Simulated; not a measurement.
The numbers below are computed, except where a source is named.
Neutral hydrogen, 1 electrons, occupied as 2p1 (not the ground configuration).

Code: a radial shooting solver on a logarithmic mesh with Libxc functionals. Model: Dirac Kohn-Sham, PBE, spin-unpolarised, spherical densities, point nucleus; open shells are shared between the two j in proportion to 2j + 1.

Energy parts (hartree):
total: -0.11936
kinetic: 0.11308
electron-nucleus: -0.23776
Hartree: 0.08657
exchange-correlation: -0.08125

Orbitals (lengths in bohr, moments of r in powers of bohr):
orbital	occ.	eigenvalue (hartree)	<r>	<r^4>	<1/r>
1s1/2	0	-0.38934	1.591	28.64	0.9469
2p1/2	0.333333	-0.05657	5.249	2080	0.2378
2p3/2	0.666667	-0.05657	5.250	2080	0.2378

The highest occupied level is 2p3/2 at -1.539 eV. The configuration is held as typed, so some empty levels lie below it. Summed over all electrons, <r^2> = 33.11 bohr^2, which gives a Langevin (diamagnetic) susceptibility term of -26.2 x 10^-6 cm^3/mol. The density falls to 0.001 e/bohr^3 at r = 3.83 bohr.

Time and hardware: the run behind this took 0.05 s (wall time) on one thread (processor not recorded).
